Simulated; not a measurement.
Question: The mean radii <r> (bohr) of the occupied orbitals of an atom or ion are listed with their occupations. All-electron calculation, scalar-relativistic Kohn-Sham, PBE, spin-polarised, spherical densities, finite nucleus; Fermi nuclear charge, rms radius of each element as measured or else 0.836 A^(1/3) + 0.57 fm. Program: a radial shooting solver on a logarithmic mesh with Libxc functionals.

orbital  occ.      <r>
1s up       1  0.01220
1s down     1  0.01220
2s up       1  0.05115
2s down     1  0.05115
2p up       3  0.04873
2p down     3  0.04873
3s up       1   0.1322
3s down     1   0.1322
3p up       3   0.1382
3p down     3   0.1382
3d up       5   0.1262
3d down     5   0.1262
4s up       1   0.2841
4s down     1   0.2841
4p up       3   0.3093
4p down     3   0.3093
4d up       5   0.3197
4d down     5   0.3197
4f up       7   0.3100
4f down     7   0.3100
5s up       1   0.5783
5s down     1   0.5777
5p up       3   0.6553
5p down     3   0.6546
5d up       5   0.7583
5d down     5   0.7575
6s up       1    1.276
6s down     1    1.280
6p up       3    1.626
6p down     3    1.634
5f up       7    1.147
5f down     4    1.161
7s up       1    3.510

Name the element and its charge. Open shells, if any, are filled with parallel spins first.

Answer: Z = 99, einsteinium, charge +1: Es+ in [Rn] 5f11 7s1. The 1s radius gives Z: for a bare nucleus <r> = (2 gamma + 1)/(2Z) with gamma = sqrt(1 - (Z/c)^2), 0.01203 bohr for Z = 99, and screening makes it slightly larger (0.01220 here). The occupations add up to 98, and the charge is Z minus that.

Run time: the calculation behind this needed 0.47 s on one thread (processor not recorded).
